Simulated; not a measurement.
One composition, many first guesses: C2H12Si3, drawn as [SiH3]CC[SiH2][SiH3]. Multiplicity 1 throughout.

Atoms are numbered as in this geometry, which each start damages in one way:

```xyz
17

Si    -2.5716     1.1388     0.1795
C     -1.0259     0.1273     0.4872
C     -0.3635    -0.2595    -0.8333
Si     1.1731    -1.2911    -0.5372
Si     2.7345    -0.0668     0.4904
H     -3.5234     0.3493    -0.6160
H     -3.1851     1.4957     1.4671
H     -2.2169     2.3641    -0.5518
H     -1.3108    -0.7846     1.0541
H     -0.3303     0.7357     1.1028
H     -0.0713     0.6518    -1.3977
H     -1.0675    -0.8576    -1.4503
H      1.7011    -1.7497    -1.8303
H      0.8332    -2.4571     0.2915
H      3.0442     1.1129    -0.3305
H      3.9488    -0.8755     0.6721
H      2.2314     0.3662     1.8023
```
Charge 0, spin multiplicity 1.

The numbers are results of B3LYP (VWN5)/def2-TZVP, restricted, not measurements.

|  | start | first stationary point | final structure | point group | ΔE (kcal/mol) |
|---|---|---|---|---|---|
| A | all coordinates scaled by 1.40 | minimum | same bonds | C1 | 14.7 |
| B | bond C3-Si4 stretched by 1.4 A | minimum | same bonds | C1 | 14.7 |
| C | positions of C3 and Si5 exchanged | minimum | C[SiH2][SiH2]C[SiH3] | C1 | 0.8 |
| D | positions of Si1 and C2 exchanged | minimum | C[SiH2]C[SiH2][SiH3] | C1 | 0.0 |
| E | all coordinates scaled by 0.85 | minimum | same bonds | C1 | 14.7 |
| F | every atom displaced at random, sigma 0.10 A | minimum | same bonds | C1 | 14.7 |
| G | bond Si1-H6 stretched by 1.4 A | minimum | same bonds | C1 | 14.7 |

ΔE is the electronic energy of the final structure above the lowest one found. Bonds are judged by distance (1.2 times the sum of covalent radii, 1.32 for bridging hydrogen, 1.5 where pieces are held stiffly; atoms across a flat four-ring of two O, N, S or halogen bridges, and doubly bridged s-block atoms, are not joined). A few starts can't show that the lowest structure is among them.
